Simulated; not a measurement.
Sc+, configuration [Ar] 4s2 (not the ground configuration). All-electron calculation, scalar-relativistic Kohn-Sham, RPBE, spin-polarised, spherical densities, point nucleus. Program: a radial shooting solver on a logarithmic mesh with Libxc functionals.

Radial electron density D(r) = 4 pi r^2 rho(r):

r (bohr)  D(r) (e/bohr)
0.005303          1.857
0.006905          2.925
0.008991          4.515
0.01171           6.788
0.01524           9.862
0.02001           13.84
0.02606           18.13
0.03393           22.08
0.04418           24.54
0.05753           24.51
0.07551           21.94
0.09832           19.00
0.128             18.65
0.1667            22.06
0.2188            26.07
0.2849            24.80
0.371             17.22
0.4831            9.205
0.6291            6.834
0.8257            8.498
1.075             8.097
1.4               4.792
1.823             1.985
2.374             1.053
3.116            0.8112
4.057            0.4222
5.283            0.1172
6.879           0.01518
8.958         0.0007034

D(r) has 3 maxima, at r = 0.0502, 0.239, 0.916 bohr, and minima at 0.115, 0.609 bohr, inside which lie 2.14, 10.35 electrons.

The calculation behind this took 0.17 s on one thread (processor not recorded).
